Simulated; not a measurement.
Values are calculated unless marked as measured or tabulated.
Task: Species: Bk+. Configuration: [Rn] 5f9 7s(up 1, down 0). Code: a radial shooting solver on a logarithmic mesh with Libxc functionals. Model: non-relativistic Kohn-Sham, r2SCAN, spin-polarised, spherical densities, point nucleus; open shells are filled with parallel spins first (spin-orbit coupling, left out, can overturn this in heavy ions); meta-GGA in the generalised Kohn-Sham scheme; relativity is left out, which matters for an element this heavy. Some entries of the table are withheld. Estimate them.

orbital,occ.,eigenvalue (hartree),<r^2> (bohr^2),<1/r> (bohr^-1)
1s up,1,-4124.820,0.0003245,96.43
1s down,1,-4124.820,0.0003245,96.43
2s up,1,-724.4549,0.004961,22.93
2s down,1,-724.4538,0.004961,22.93
2p up,3,-701.9400,0.003639,22.97
2p down,3,-701.9392,0.003639,22.97
3s up,1,-186.2223,0.02963,9.082
3s down,1,-186.1741,0.02963,9.083
3p up,3,-175.1057,0.02697,9.041
3p down,3,-175.0624,0.02697,9.042
3d up,5,-154.3601,0.02032,8.991
3d down,5,-154.3299,0.02031,8.992
4s up,1,-48.57000,0.1303,4.165
4s down,1,-48.56354,0.1303,4.164
4p up,3,-43.31315,0.1301,4.086
4p down,3,-43.30429,0.1301,4.085
4d up,5,-33.50496,0.1276,3.938
4d down,5,-33.48963,0.1276,3.937
4f up,7,-19.88865,0.1164,3.718
4f down,7,-19.85649,0.1164,3.717
5s up,1,-10.82589,0.5403,1.949
5s down,1,-10.68443,0.5374,1.957
5p up,3,-8.71685,0.5846,1.860
5p down,3,-8.56797,0.5813,1.868
5d up,5,-4.99461,0.7134,1.664
5d down,5,-4.83301,0.7104,1.670
6s up,1,(1),2.764,0.8185
6s down,1,(2),2.892,0.7958
6p up,3,-1.07494,3.544,0.7215
6p down,3,-1.01235,3.693,0.7006
5f up,7,-0.68975,1.478,1.196
5f down,2,-0.53557,1.589,1.175
7s up,1,-0.29964,20.15,0.2865

Result: 
(1) 6s up eigenvalue (hartree): -1.65852
(2) 6s down eigenvalue (hartree): -1.57335

Cost: the calculation behind this took 0.25 s of wall time on one thread (processor not recorded).
